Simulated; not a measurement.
Reactions of CH4F2OSi (`FCO[SiH2]F`).

Program: an electronic-structure code. Geometries: PBE0-D4/def2-TZVP. ΔE: electronic, gas phase. CCSD(T)/CBS adds triple-zeta CCSD(T) − MP2 to the extrapolated MP2 energy (def2 sets, frozen cores). This one scheme is used for every species. DFT in def2-TZVPP. def2 core potentials past Kr. For Br, Ge, Se, Zr outer-core shells are correlated without core-valence functions, which leaves a few kJ/mol of doubt a bond. Scalar relativity is left out up to krypton. Each species was taken in one conformer, which may not be the lowest.

```json
{"reaction": "`FCO[SiH2]F` + `BB(C)BCl` → `FCO[SiH2]BCl` + `BB(C)F`", "CCSD(T)/CBS(def2) (kJ/mol)": "39"}
{"reaction": "`FCO[SiH2]F` + SiH₄ → `FCO[SiH2][SiH3]` + H–F", "CCSD(T)/CBS(def2) (kJ/mol)": "?"}
{"reaction": "`FCO[SiH2]F` + `N[BH][GeH3]` → `N[B]([GeH3])CF` + `O[SiH2]F`", "CCSD(T)/CBS(def2) (kJ/mol)": "-49"}
{"reaction": "`FCO[SiH2]F` → `O[SiH2]C(F)F`", "CCSD(T)/CBS(def2) (kJ/mol)": "?"}
{"reaction": "`FCO[SiH2]F` + `COB(N)S` → `N[SiH](F)OCF` + `COBS`", "CCSD(T)/CBS(def2) (kJ/mol)": "10"}
{"reaction": "`FCO[SiH2]F` + `CB(F)[SiH2]O` → `CB(F)[SiH2]F` + `O[SiH2]OCF`", "CCSD(T)/CBS(def2) (kJ/mol)": "-5"}
{"reaction": "`FCO[SiH2]F` + `OBS` → `F[SiH2]OBS` + `OCF`", "CCSD(T)/CBS(def2) (kJ/mol)": "-5"}
{"reaction": "`FCO[SiH2]F` + `O[SiH]([SiH3])[SeH]` → `FCO[SiH2][SeH]` + `O[SiH](F)[SiH3]`", "CCSD(T)/CBS(def2) (kJ/mol)": "3"}
{"reaction": "`FCO[SiH2]F` + H₂Se → `F[SiH2]OC[SeH]` + H–F", "CCSD(T)/CBS(def2) (kJ/mol)": "-18"}
{"reaction": "`FCO[SiH2]F` + `[OH][Zr]([F])([F])[Br]` → `FCO[SiH2]Br` + `[OH][Zr]([F])([F])[F]`", "CCSD(T)/CBS(def2) (kJ/mol)": "?"}
```

Q: Fill in the missing values. (An estimate is asked.)

A: the program gave: `FCO[SiH2]F` + SiH₄ → `FCO[SiH2][SiH3]` + H–F: +156.3 kJ/mol; `FCO[SiH2]F` → `O[SiH2]C(F)F`: +180.8 kJ/mol; `FCO[SiH2]F` + `[OH][Zr]([F])([F])[Br]` → `FCO[SiH2]Br` + `[OH][Zr]([F])([F])[F]`: +34.2 kJ/mol.

Largest T1 diagnostic: 0.017, for `[OH][Zr]([F])([F])[F]`.

Wall-clock times of runs on species here (2 to 12 atoms): PBE0-D4/def2-TZVPP single point (28 runs), 0.15 to 4.4 s each; PBE0-D4/def2-TZVP relaxation (28 runs), 0.76 s to 7.6 min each; PBE0-D4/def2-TZVP vibrational analysis (16 runs), 1.2 s to 5 min each; CCSD(T)/def2-TZVPP single point (28 runs), 0.25 s to 7.4 min each. They ran on 2 to 4 threads of various AMD EPYC, Arm Neoverse and Intel Xeon processors (where recorded). Some hosts were shared, and the program was a development build.
